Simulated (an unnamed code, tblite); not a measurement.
Series SiH2X2: gap (eV) at several levels, gas phase, relaxed structures; the unnamed code, xTB through tblite. The structures are stationary points that may keep the symmetry of their start.

```json
{"species": "SiF2H2 (SiH2F2)", "state": "singlet", "geometry": "r2SCAN-D4/def2-TZVP", "GFN1-xTB": "7.96", "GFN2-xTB": "6.80", "PBE-D4/def2-SVP": "8.23", "PBE-D4/def2-TZVP": "7.79", "PBE0-D4/def2-SVP": "10.75", "PBE0-D4/def2-TZVP": "10.20"}
{"species": "SiBr2H2 (SiH2Br2)", "state": "singlet", "geometry": "PBE-D4/def2-TZVP", "GFN1-xTB": "6.34", "GFN2-xTB": "5.49", "PBE-D4/def2-SVP": "5.80", "PBE-D4/def2-TZVP": "5.70", "PBE0-D4/def2-SVP": "8.02", "PBE0-D4/def2-TZVP": "7.88"}
{"species": "SiCl2H2 (SiH2Cl2)", "state": "singlet", "geometry": "PBE-D4/def2-TZVP", "GFN1-xTB": "7.31", "GFN2-xTB": "5.86", "PBE-D4/def2-SVP": "6.96", "PBE-D4/def2-TZVP": "6.72", "PBE0-D4/def2-SVP": "9.35", "PBE0-D4/def2-TZVP": "9.03"}
{"species": "Si(OH)2H2 (SiO2H4)", "state": "singlet", "geometry": "PBE-D4/def2-TZVP", "GFN1-xTB": "7.54", "GFN2-xTB": "6.87", "PBE-D4/def2-SVP": "7.14", "PBE-D4/def2-TZVP": "6.79", "PBE0-D4/def2-SVP": "9.74", "PBE0-D4/def2-TZVP": "9.20"}
{"species": "Si(SH)2H2 (SiH4S2)", "state": "singlet", "geometry": "r2SCAN-D4/def2-TZVP", "GFN1-xTB": "6.25", "GFN2-xTB": "4.60", "PBE-D4/def2-SVP": "5.62", "PBE-D4/def2-TZVP": "5.22", "PBE0-D4/def2-SVP": "7.83", "PBE0-D4/def2-TZVP": "7.36"}
{"species": "Si(CN)2H2 (C2H2N2Si)", "state": "singlet", "geometry": "r2SCAN-D4/def2-SVP", "GFN1-xTB": "4.58", "GFN2-xTB": "3.85", "PBE-D4/def2-SVP": "6.33", "PBE-D4/def2-TZVP": "6.23", "PBE0-D4/def2-SVP": "8.65", "PBE0-D4/def2-TZVP": "8.53"}
{"species": "Si(CCH)2H2 (C4H4Si)", "state": "singlet", "geometry": "PBE0-D4/def2-SVP", "GFN1-xTB": "5.08", "GFN2-xTB": "5.03", "PBE-D4/def2-SVP": "5.62", "PBE-D4/def2-TZVP": "5.54", "PBE0-D4/def2-SVP": "7.80", "PBE0-D4/def2-TZVP": "7.69"}
{"species": "Si(NH2)2H2 (SiN2H6)", "state": "singlet", "geometry": "PBE-D4/def2-TZVP", "GFN1-xTB": "7.08", "GFN2-xTB": "6.27", "PBE-D4/def2-SVP": "6.34", "PBE-D4/def2-TZVP": "5.98", "PBE0-D4/def2-SVP": "8.73", "PBE0-D4/def2-TZVP": "8.21"}
{"species": "Si(SiH3)2H2 (Si3H8)", "state": "singlet", "geometry": "PBE0-D4/def2-SVP", "GFN1-xTB": "3.62", "GFN2-xTB": "3.93", "PBE-D4/def2-SVP": "6.16", "PBE-D4/def2-TZVP": "5.90", "PBE0-D4/def2-SVP": "8.03", "PBE0-D4/def2-TZVP": "7.77"}
{"species": "SiMe2H2 (C2H8Si)", "state": "singlet", "geometry": "PBE-D4/def2-TZVP", "GFN1-xTB": "7.19", "GFN2-xTB": "6.57", "PBE-D4/def2-SVP": "8.22", "PBE-D4/def2-TZVP": "7.76", "PBE0-D4/def2-SVP": "10.40", "PBE0-D4/def2-TZVP": "9.85"}
{"species": "Si(GeH3)2H2 (SiGe2H8)", "state": "singlet", "geometry": "PBE0-D4/def2-SVP", "GFN1-xTB": "3.70", "GFN2-xTB": "4.51", "PBE-D4/def2-SVP": "6.15", "PBE-D4/def2-TZVP": "5.97", "PBE0-D4/def2-SVP": "8.01", "PBE0-D4/def2-TZVP": "7.81"}
{"species": "Si(OMe)2H2 (C2H8O2Si)", "state": "singlet", "geometry": "PBE0-D4/def2-SVP", "GFN1-xTB": "7.74", "GFN2-xTB": "6.93", "PBE-D4/def2-SVP": "7.01", "PBE-D4/def2-TZVP": "6.66", "PBE0-D4/def2-SVP": "9.54", "PBE0-D4/def2-TZVP": "9.09"}
{"species": "Si(OAc)2H2 (C4H8O4Si)", "state": "singlet", "geometry": "r2SCAN-D4/def2-SVP", "GFN1-xTB": "4.98", "GFN2-xTB": "4.76", "PBE-D4/def2-SVP": "5.25", "PBE-D4/def2-TZVP": "5.25", "PBE0-D4/def2-SVP": "8.10", "PBE0-D4/def2-TZVP": "8.06"}
```

Over the 13 species that have every level, the mean is 6.10 at GFN1-xTB, 5.50 at GFN2-xTB, 6.53 at PBE-D4/def2-SVP, 6.27 at PBE-D4/def2-TZVP, 8.84 at PBE0-D4/def2-SVP, 8.51 at PBE0-D4/def2-TZVP. Orbital gaps grow with the share of exact exchange and aren't one observable across functionals.

Time and hardware: 212 timed runs behind this (inputs of 5 to 17 atoms), on 1 to 4 threads of various AMD EPYC, Arm Neoverse and Intel Xeon processors. Of these: PBE0-D4/def2-SVP single point in the unnamed code (14 runs, 5 to 17 atoms), 0.4 to 9.5 s each on 2 to 4 threads; PBE-D4/def2-TZVP single point in the unnamed code (39 runs, 5 to 17 atoms), 0.4 to 39 s each on 2 to 4 threads; PBE0-D4/def2-TZVP single point in the unnamed code (39 runs, 5 to 17 atoms), 0.65 to 46 s each on 2 to 4 threads; r2SCAN-D4/def2-TZVP relaxation in the unnamed code (2 runs, 5 to 7 atoms), 2.8 to 6.5 s each on 4 threads; r2SCAN-D4/def2-SVP relaxation in the unnamed code (2 runs, 7 to 17 atoms), 6.5 to 34 s each on 4 threads. The hosts were shared, so the times are rough. The unnamed code was a development build.
